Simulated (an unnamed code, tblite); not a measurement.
Cost and result up the ladder for Si(OMe)2H2 (C2H8O2Si) (13 atoms). Charge 0, multiplicity 1. Geometry: PBE0-D4/def2-SVP.

Cartesian coordinates in Å:
```
Si 0.364 -0.411 1.054
O -0.866 0.685 0.872
C -2.098 0.402 0.269
H -2.553 -0.525 0.665
H -2.004 0.291 -0.827
H -2.793 1.232 0.469
O 1.032 -0.872 -0.391
C 1.766 -0.026 -1.233
H 2.545 0.535 -0.683
H 1.117 0.708 -1.743
H 2.265 -0.634 -2.002
H -0.147 -1.674 1.655
H 1.373 0.289 1.895
```

The unnamed code on 4 threads of Intel Xeon on a shared host; xTB runs through tblite. Times are rough, summed over both states, and most runs start from the orbitals of an earlier one. PBE0-D4/def2-TZVP serves as the yardstick here, not as an exact answer. The other state is a doublet.

The xTB rows come from tblite.

Raw xTB energies of ions are shifted by several eV.

```json
{"level": "GFN2-xTB", "functions": "33", "vertical IE (eV)": "14.04", "difference from PBE0-D4/def2-TZVP (eV)": "3.85"}
{"level": "GFN1-xTB", "functions": "41", "vertical IE (eV)": "14.84", "difference from PBE0-D4/def2-TZVP (eV)": "4.64"}
{"level": "revPBE-D4/def2-TZVP", "functions": "209", "wall time": "19 s", "vertical IE (eV)": "9.71", "difference from PBE0-D4/def2-TZVP (eV)": "-0.49"}
{"level": "PBE-D4/def2-TZVP (with forces)", "functions": "209", "wall time": "22 s", "vertical IE (eV)": "9.69", "difference from PBE0-D4/def2-TZVP (eV)": "-0.51"}
{"level": "PBE0-D4/def2-TZVP", "functions": "209", "wall time": "40 s", "vertical IE (eV)": "10.20", "difference from PBE0-D4/def2-TZVP (eV)": "0.00"}
```
